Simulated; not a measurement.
Reactions of `C[SiH](N)[TeH]`.

Computed with an electronic-structure code on PBE0-D4/def2-TZVP structures; ΔE is electronic, products minus reactants. CCSD(T)/CBS is the MP2 limit (def2-TZVPP, def2-QZVPP) plus CCSD(T) − MP2 in def2-TZVPP, frozen cores. This one scheme is used for every species. Double bonds are as drawn, so ΔE can hold a change between cis and trans. DFT in def2-TZVPP. Triplets are unrestricted, without spin–orbit coupling. def2 core potentials past Kr. For Br, Ga, Te outer-core shells are correlated without core-valence functions, which leaves a few kJ/mol of doubt a bond. Scalar relativity is left out up to krypton. One conformer a species, not always the lowest.

```tsv
reaction	CCSD(T)/CBS(def2) (kJ/mol)
`C[SiH](N)[TeH]` → `[CH2]` (triplet) + `N[SiH2][TeH]`	483
`C[SiH](N)[TeH]` + `N=C[SiH3]` → `N=C([SiH3])[TeH]` + `C[SiH2]N`	80
`C[SiH](N)[TeH]` + CH₃OH → `CO[SiH](C)N` + H₂Te	-42
`C[SiH](N)[TeH]` + HBr → `C[SiH](N)Br` + H₂Te	?
`C[SiH](N)[TeH]` + `[AlH2][Cl]` → `C[SiH](N)[AlH][Cl]` + H₂Te	?
`C[SiH](N)[TeH]` + `C/C=N/C` → `C[SiH2][TeH]` + `C/N=C(\C)N`	75
`C[SiH](N)[TeH]` + `C[CH2][AlH2]` → `C[CH2][AlH][TeH]` + `C[SiH2]N`	-66
`C[SiH](N)[TeH]` + H₂ → `N[SiH2][TeH]` + CH₄	-20
`C[SiH](N)[TeH]` + `O[SiH3]` → `C[SiH](N)O[SiH3]` + H₂Te	-63
`C[SiH](N)[TeH]` + `O=[C](O)[GaH2]` → `C[SiH](N)[GaH2]` + `O=C(O)[TeH]`	?
```

Q: Fill in the missing values. (Best estimate.)

A: The calculation gave: `C[SiH](N)[TeH]` + HBr → `C[SiH](N)Br` + H₂Te: -47.0 kJ/mol; `C[SiH](N)[TeH]` + `[AlH2][Cl]` → `C[SiH](N)[AlH][Cl]` + H₂Te: +76.9 kJ/mol; `C[SiH](N)[TeH]` + `O=[C](O)[GaH2]` → `C[SiH](N)[GaH2]` + `O=C(O)[TeH]`: +79.6 kJ/mol.

Largest T1 diagnostic: 0.017, for `O=[C](O)[GaH2]`.

Wall-clock times of runs on species here (2 to 14 atoms): PBE0-D4/def2-TZVPP single point (25 runs), 0.05 to 5.5 s each on 2 to 4 threads, plus one NVIDIA H100 GPU for 2 of the runs; PBE0-D4/def2-TZVP vibrational analysis (18 runs), 0.15 s to 2.8 min each on 2 to 4 threads. They ran on various AMD EPYC, Arm Neoverse and Intel Xeon processors (where recorded). Some hosts and some GPUs were shared, and the program was a development build.
